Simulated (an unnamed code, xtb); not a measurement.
One start relaxed at several levels (xtb for GFN2-xTB, else the unnamed code in def2-TZVP; the unnamed code runs restricted): BH3(SMe2), reference geometry (rough xTB geometry).

```xyz
13

B     -0.0805     1.7296    -0.1181
H      0.8801     2.2360    -0.5944
H     -0.8963     1.3809    -0.9103
H     -0.5157     2.3161     0.8141
C      1.0768    -0.8592    -0.8475
S      0.6167     0.0539     0.6560
C     -0.9293    -0.8283     1.0406
H      0.2693    -0.7947    -1.5713
H      1.2946    -1.8922    -0.5930
H      1.9651    -0.3802    -1.2483
H     -1.5943    -0.7832     0.1834
H     -1.3855    -0.3213     1.8848
H     -0.7012    -1.8574     1.3042
```
Charge 0, spin multiplicity 1.

Bonds are judged by distance (1.2 times the sum of covalent radii, 1.32 for bridging hydrogen, 1.5 where pieces are held stiffly; atoms across a flat four-ring of two O, N, S or halogen bridges, and doubly bridged s-block atoms, are not joined).

```
level         first stationary point  lowering from it (kcal/mol)                                                   final structure  point group  B–S bonds (Å)  C–S bonds (Å)   B–H bonds (Å)  lowest mode (cm⁻¹)  rough cost (core-s, shared machine)
------------  ----------------------  ---------------------------  ----------------------------------------------------------------  -----------  -------------  -------------  --------------  ------------------  -----------------------------------
GFN2-xTB                     minimum                          0.0  same bonds, four-coordinate with largest angles of 114° and 114°           Cs          1.972          1.819  1.186 to 1.189                 126                                    -
PBE                          minimum                          0.0  same bonds, four-coordinate with largest angles of 115° and 115°           Cs          1.928          1.808  1.216 to 1.217                 169                                  200
B3LYP (VWN5)                 minimum                          0.0  same bonds, four-coordinate with largest angles of 115° and 115°           Cs     (withheld)          1.808      (withheld)          (withheld)                                  400
```

Problem. Estimate the withheld B3LYP (VWN5) entries.

Solution. 
- B3LYP (VWN5), B–S bonds (Å): 1.961
- B3LYP (VWN5), B–H bonds (Å): 1.206 to 1.207
- B3LYP (VWN5), lowest mode (cm⁻¹): 168
